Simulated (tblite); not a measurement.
Compound: C8H20P (charge +1).
Atom-mapped SMILES: `[CH3:1][CH2:2][CH2:3][CH2:4][P@@H+:5]([CH3:6])[CH2:7][CH2:8][CH3:9]` (hydrogens: H10, H11, H12 on C1; H13, H14 on C2; H15, H16 on C3; H17, H18 on C4; H19 on P5; H20, H21, H22 on C6; H23, H24 on C7; H25, H26 on C8; H27, H28, H29 on C9)

Computed with GFN2-xTB (tblite), gas phase: L-BFGS steps from a force-field or distance-geometry start until the largest atomic force falls under 0.01 eV/Å.

Step 61: E = -801.4395 eV
```
atom  x, y, z in Å  |  force x, y, z in eV/Å
C1      3.6662    0.9867   -0.1343    0.002  -0.011   0.010
C2      2.3580    0.4069   -0.6570   -0.004   0.020  -0.005
C3      2.0229   -0.9440   -0.0310    0.007  -0.003   0.006
C4      0.7602   -1.5701   -0.6335   -0.009   0.008  -0.018
P5     -0.7212   -0.5221   -0.5174   -0.007   0.024   0.046
C6     -2.1074   -1.2859   -1.3870    0.012  -0.015   0.015
C7     -1.1326   -0.2439    1.2296   -0.006   0.023   0.030
C8     -2.4401    0.5215    1.4524    0.021   0.008  -0.010
C9     -2.4023    1.8980    0.8049   -0.011   0.004   0.001
H10     4.4921    0.3054   -0.3160    0.003  -0.023  -0.012
H11     3.6059    1.1772    0.9336    0.004  -0.020   0.028
H12     3.8833    1.9258   -0.6357    0.007  -0.003   0.009
H13     1.5541    1.1172   -0.4344   -0.020   0.030  -0.002
H14     2.4241    0.2935   -1.7410   -0.015   0.011  -0.020
H15     2.8508   -1.6327   -0.2039    0.019  -0.017  -0.003
H16     1.9176   -0.8358    1.0490   -0.021   0.017   0.037
H17     0.9213   -1.7869   -1.6937   -0.012  -0.015  -0.029
H18     0.5212   -2.5119   -0.1267    0.000  -0.018  -0.030
H19    -0.4708    0.6681   -1.1561   -0.011  -0.004  -0.018
H20    -1.8311   -1.4999   -2.4191    0.018   0.003  -0.005
H21    -2.9605   -0.6076   -1.3800    0.000   0.001  -0.012
H22    -2.3889   -2.2151   -0.8920    0.009  -0.033   0.016
H23    -1.1817   -1.2368    1.6937    0.013   0.012  -0.005
H24    -0.2987    0.2999    1.6836    0.014   0.002  -0.003
H25    -3.2842   -0.0530    1.0658    0.013   0.010   0.005
H26    -2.5872    0.6326    2.5281   -0.004  -0.015  -0.019
H27    -3.3260    2.4346    1.0004   -0.011  -0.011   0.007
H28    -1.5820    2.4892    1.2051    0.012  -0.004  -0.018
H29    -2.2830    1.8168   -0.2766   -0.024   0.018  -0.001
```

Step 62: E = -801.4404 eV
```
atom  x, y, z in Å  |  force x, y, z in eV/Å
C1      3.6660    0.9861   -0.1322    0.003  -0.008   0.000
C2      2.3562    0.4083   -0.6558   -0.005   0.010   0.002
C3      2.0228   -0.9451   -0.0312    0.013   0.011   0.003
C4      0.7600   -1.5712   -0.6349   -0.007   0.010  -0.010
P5     -0.7213   -0.5223   -0.5160    0.009   0.019   0.025
C6     -2.1077   -1.2858   -1.3858    0.015  -0.007   0.015
C7     -1.1310   -0.2426    1.2313    0.011   0.014  -0.001
C8     -2.4384    0.5225    1.4517    0.005   0.003   0.006
C9     -2.4037    1.8987    0.8027    0.005  -0.016  -0.001
H10     4.4923    0.3050   -0.3182   -0.024  -0.008   0.001
H11     3.6071    1.1741    0.9374    0.006  -0.029  -0.014
H12     3.8831    1.9264   -0.6326    0.001  -0.016   0.025
H13     1.5517    1.1188   -0.4305    0.012   0.002  -0.010
H14     2.4211    0.2965   -1.7414   -0.015   0.017   0.024
H15     2.8517   -1.6334   -0.2066   -0.004   0.007   0.009
H16     1.9176   -0.8374    1.0503   -0.016   0.005  -0.008
H17     0.9204   -1.7888   -1.6954   -0.010   0.002  -0.022
H18     0.5217   -2.5142   -0.1302   -0.003  -0.014  -0.020
H19    -0.4705    0.6677   -1.1559   -0.014  -0.013  -0.012
H20    -1.8309   -1.4986   -2.4179    0.022  -0.005  -0.007
H21    -2.9600   -0.6065   -1.3806   -0.005  -0.001  -0.004
H22    -2.3897   -2.2151   -0.8910    0.006  -0.030   0.013
H23    -1.1785   -1.2355    1.6959    0.009   0.020  -0.003
H24    -0.2958    0.3018    1.6824    0.006   0.004   0.003
H25    -3.2830   -0.0539    1.0682    0.023   0.014  -0.001
H26    -2.5841    0.6336    2.5273   -0.010  -0.002  -0.004
H27    -3.3285    2.4331    0.9991   -0.001  -0.003   0.014
H28    -1.5814    2.4901    1.1997   -0.010  -0.004  -0.020
H29    -2.2872    1.8157   -0.2790   -0.021   0.019  -0.003
```

Step 63: E = -801.4411 eV
```
atom  x, y, z in Å  |  force x, y, z in eV/Å
C1      3.6666    0.9847   -0.1287    0.003  -0.006  -0.009
C2      2.3549    0.4103   -0.6535   -0.002   0.001   0.009
C3      2.0224   -0.9457   -0.0324    0.014   0.013   0.001
C4      0.7597   -1.5722   -0.6370   -0.005   0.011  -0.005
P5     -0.7212   -0.5223   -0.5165    0.016   0.013   0.007
C6     -2.1087   -1.2861   -1.3842    0.016  -0.005   0.011
C7     -1.1286   -0.2407    1.2307    0.020   0.009  -0.015
C8     -2.4360    0.5238    1.4508   -0.003  -0.002   0.018
C9     -2.4066    1.8992    0.8001    0.013  -0.027  -0.005
H10     4.4929    0.3045   -0.3212   -0.039  -0.006   0.010
H11     3.6106    1.1679    0.9425    0.004  -0.035  -0.039
H12     3.8840    1.9269   -0.6258   -0.005  -0.016   0.032
H13     1.5503    1.1205   -0.4240    0.031  -0.012  -0.015
H14     2.4180    0.3017   -1.7401   -0.015   0.023   0.046
H15     2.8513   -1.6337   -0.2111   -0.008   0.018   0.017
H16     1.9184   -0.8399    1.0500   -0.016  -0.004  -0.030
H17     0.9208   -1.7922   -1.6972   -0.014   0.018  -0.016
H18     0.5214   -2.5156   -0.1328   -0.003  -0.007  -0.013
H19    -0.4709    0.6676   -1.1573   -0.014  -0.016  -0.010
H20    -1.8312   -1.4991   -2.4160    0.019  -0.012  -0.007
H21    -2.9612   -0.6071   -1.3810   -0.003  -0.001   0.002
H22    -2.3900   -2.2148   -0.8880    0.005  -0.028   0.008
H23    -1.1747   -1.2330    1.6968    0.006   0.022  -0.002
H24    -0.2924    0.3044    1.6790    0.004   0.009   0.009
H25    -3.2816   -0.0544    1.0721    0.027   0.012  -0.008
H26    -2.5780    0.6354    2.5264   -0.019   0.008   0.015
H27    -3.3321    2.4313    0.9999    0.010   0.002   0.018
H28    -1.5819    2.4917    1.1912   -0.024  -0.003  -0.019
H29    -2.2961    1.8147   -0.2820   -0.018   0.018  -0.010
```

Step 64: E = -801.4420 eV
```
atom  x, y, z in Å  |  force x, y, z in eV/Å
C1      3.6677    0.9821   -0.1235    0.000  -0.005  -0.018
C2      2.3533    0.4134   -0.6494    0.001  -0.011   0.016
C3      2.0218   -0.9461   -0.0348    0.009   0.005  -0.001
C4      0.7592   -1.5732   -0.6404    0.000   0.011   0.000
P5     -0.7206   -0.5215   -0.5184    0.015   0.003  -0.013
C6     -2.1101   -1.2867   -1.3816    0.014  -0.007   0.003
C7     -1.1246   -0.2376    1.2281    0.025   0.008  -0.019
C8     -2.4322    0.5255    1.4498   -0.008  -0.003   0.030
C9     -2.4114    1.8995    0.7961    0.014  -0.028  -0.012
H10     4.4933    0.3038   -0.3255   -0.047  -0.015   0.017
H11     3.6167    1.1569    0.9497   -0.001  -0.039  -0.053
H12     3.8856    1.9274   -0.6139   -0.013  -0.004   0.032
H13     1.5492    1.1226   -0.4136    0.042  -0.015  -0.018
H14     2.4136    0.3107   -1.7370   -0.013   0.027   0.053
H15     2.8500   -1.6336   -0.2182    0.002   0.024   0.023
H16     1.9198   -0.8441    1.0485   -0.019  -0.012  -0.039
H17     0.9220   -1.7975   -1.6998   -0.022   0.039  -0.007
H18     0.5200   -2.5166   -0.1357   -0.001   0.005  -0.008
H19    -0.4719    0.6678   -1.1605   -0.012  -0.013  -0.013
H20    -1.8317   -1.5012   -2.4130    0.011  -0.021  -0.004
H21    -2.9641   -0.6091   -1.3810    0.009  -0.004   0.008
H22    -2.3898   -2.2145   -0.8820    0.007  -0.020  -0.003
H23    -1.1689   -1.2286    1.6967    0.005   0.018  -0.002
H24    -0.2875    0.3083    1.6731    0.006   0.017   0.016
H25    -3.2792   -0.0549    1.0783    0.028   0.003  -0.016
H26    -2.5677    0.6386    2.5254   -0.030   0.020   0.036
H27    -3.3373    2.4288    1.0029    0.026   0.005   0.022
H28    -1.5837    2.4943    1.1773   -0.034   0.001  -0.014
H29    -2.3114    1.8134   -0.2867   -0.013   0.013  -0.017
```

**Question.** Estimate the geometry and energy of step 65. (The exact step hangs on the optimiser's Hessian estimate; all steps are aligned on step 64, rigid shifts and turns removed.)

**Answer.** E = -801.4429 eV, largest force 0.064 eV/Å
```
atom  x, y, z in Å  |  force x, y, z in eV/Å
C1      3.6687    0.9793   -0.1185   -0.002  -0.006  -0.020
C2      2.3519    0.4163   -0.6448    0.003  -0.020   0.018
C3      2.0212   -0.9465   -0.0374    0.000  -0.007  -0.003
C4      0.7586   -1.5738   -0.6438    0.004   0.009   0.002
P5     -0.7197   -0.5202   -0.5211    0.006  -0.008  -0.027
C6     -2.1114   -1.2872   -1.3789    0.010  -0.014  -0.006
C7     -1.1200   -0.2342    1.2248    0.021   0.009  -0.008
C8     -2.4281    0.5270    1.4492   -0.008   0.001   0.032
C9     -2.4162    1.8991    0.7916    0.009  -0.019  -0.015
H10     4.4929    0.3028   -0.3296   -0.040  -0.029   0.015
H11     3.6228    1.1448    0.9562   -0.008  -0.038  -0.046
H12     3.8868    1.9280   -0.6012   -0.018   0.011   0.024
H13     1.5488    1.1244   -0.4030    0.038  -0.009  -0.012
H14     2.4090    0.3204   -1.7328   -0.009   0.026   0.040
H15     2.8486   -1.6332   -0.2253    0.018   0.022   0.024
H16     1.9210   -0.8491    1.0462   -0.022  -0.016  -0.032
H17     0.9230   -1.8024   -1.7023   -0.030   0.056   0.000
H18     0.5179   -2.5166   -0.1379    0.003   0.017  -0.007
H19    -0.4730    0.6683   -1.1646   -0.009  -0.006  -0.018
H20    -1.8320   -1.5039   -2.4100   -0.001  -0.026   0.003
H21    -2.9672   -0.6112   -1.3806    0.025  -0.009   0.013
H22    -2.3890   -2.2141   -0.8754    0.010  -0.009  -0.015
H23    -1.1630   -1.2240    1.6955    0.007   0.009  -0.001
H24    -0.2825    0.3124    1.6676    0.010   0.025   0.020
H25    -3.2762   -0.0555    1.0845    0.026  -0.009  -0.021
H26    -2.5574    0.6422    2.5252   -0.036   0.027   0.044
H27    -3.3420    2.4262    1.0061    0.035   0.005   0.023
H28    -1.5862    2.4969    1.1628   -0.034   0.004  -0.008
H29    -2.3273    1.8118   -0.2920   -0.008   0.003  -0.019
```

The energy changes by -0.0009 eV. The first-order estimate −F·Δx gives -0.0012 eV and the mean of the old and new forces, exact on a quadratic surface, -0.0009 eV. The step makes an angle of 82° with the force vector and moves no atom by more than 0.017 Å.

What follows is the cost of the whole relaxation. Hardware: one thread of an AMD EPYC 7R43 (shared host). Cost: 2.0 s.
